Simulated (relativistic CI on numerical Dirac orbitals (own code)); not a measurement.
Computed by Dirac-Coulomb-Breit CI, orbitals from a KLI potential per configuration, model QED, unscaled Slater integrals (own radial code, finite nucleus).

Configurations in the expansion: 1s2, 1s 2s, 1s 2p, 1s 3s, 1s 3p, 1s 3d, 1s 4s, 1s 4p, 1s 4d, 1s 4f, 1s 5s, 1s 5p, 1s 5d, 1s 5f, 1s 5g, 1s 6s, 1s 6p, 1s 6d, 2s2. Levels of other configurations are missing.

At this charge energies of transitions that change n are usually good to better than 1 %, and those within a shell (Δn = 0) to a few per cent.

Outline of the computed level scheme of Rg CX. Lowest level of each configuration: 1s2 1S_0 at 0 eV; 1s 2s 3S_1 at 151360 eV; 1s 2p 3P°_1 at 151392 eV; 1s 3p 3P°_1 at 183138 eV; 1s 3s 3S_1 at 183140 eV; 1s 3d 3D_2 at 186599 eV; 1s 4p 3P°_1 at 193687 eV; 1s 4s 3S_1 at 193689 eV; 1s 4d 3D_2 at 195115 eV.

Some strong electric-dipole decays among the lowest 27 levels: 1s 2p 1P°_1 → 1s2 1S_0 (9.7e+16 s⁻¹); 1s 2p 3P°_1 → 1s2 1S_0 (6.5e+16 s⁻¹); 1s 3p 1P°_1 → 1s2 1S_0 (2.9e+16 s⁻¹); 1s 3p 3P°_1 → 1s2 1S_0 (1.2e+16 s⁻¹); 1s 4p 1P°_1 → 1s2 1S_0 (1.2e+16 s⁻¹); 1s 3d 3D_2 → 1s 2p 3P°_1 (1.0e+16 s⁻¹); 1s 3d 3D_3 → 1s 2p 3P°_2 (9.2e+15 s⁻¹); 1s 3d 1D_2 → 1s 2p 1P°_1 (8.3e+15 s⁻¹).

LS names give the leading component of a level, which can be under half, so a name can repeat, a term be missing and a line seem to break the LS rules.

A run of the calculation behind this took 2.7 s of wall time on one thread (processor not recorded).
